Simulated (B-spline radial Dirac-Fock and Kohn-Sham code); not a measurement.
# The L2-M23M23 Auger spectrum of Ds⁹⁺

System: darmstadtium as Ds⁹⁺, configuration [Rn] 5f14 6d1 (predicted ground configuration).

The run's input, task.json:

```json
{"items": [{
  "Z": 110,
  "q": 9,
  "cfg": [[1, 0, 2], [2, 0, 2], [2, 1, 6], [3, 0, 2], [3, 1, 6], [3, 2, 10], [4, 0, 2], [4, 1, 6], [4, 2, 10], [4, 3, 14], [5, 0, 2], [5, 1, 6], [5, 2, 10], [5, 3, 14], [6, 0, 2], [6, 1, 6], [6, 2, 1]],
  "A": 282,
  "rrms": 6.0522,
  "do": ["binding", "quiet", "double"]
}]}
```

Command: `python xray_run.py task.json out`

Model: Dirac-Fock ΔSCF + Breit + QED. Program: a B-spline atomic structure program. The two-hole levels come from diagonalising the Coulomb interaction among the jj configurations; intensities are independent-particle Coulomb rates. Kinetic energies are from the vacuum level. The model has no electron correlation. Open outer shells are spectators and are not coupled to the holes.

```
kinetic energy (eV)  J  leading jj holes (weight)  leading LS term (weight)
            16665.9  0                M2M2 (1.00)                ³P0 (0.66)
            19032.5  2                M2M3 (1.00)                ¹D2 (0.67)
            19046.9  1                M2M3 (1.00)                ³P1 (1.00)
            21361.9  0                M3M3 (1.00)                ¹S0 (0.66)
            21392.5  2                M3M3 (1.00)                ³P2 (0.67)
```

The intensity is shared as follows: 19032.5 eV 44.4 %, 16665.9 eV 34.3 %, 19046.9 eV 20.6 %, 21392.5 eV 0.3 %, 21361.9 eV 0.3 %.

The strongest line, by its leading LS label ¹D2, lies at 19032.5 eV. The mean weight of the leading component is 1.00 in jj and 0.73 in LS coupling, so jj labels describe these levels better.

Values without a named source are computed, but for edge energies of neutral atoms, which are taken from tables.
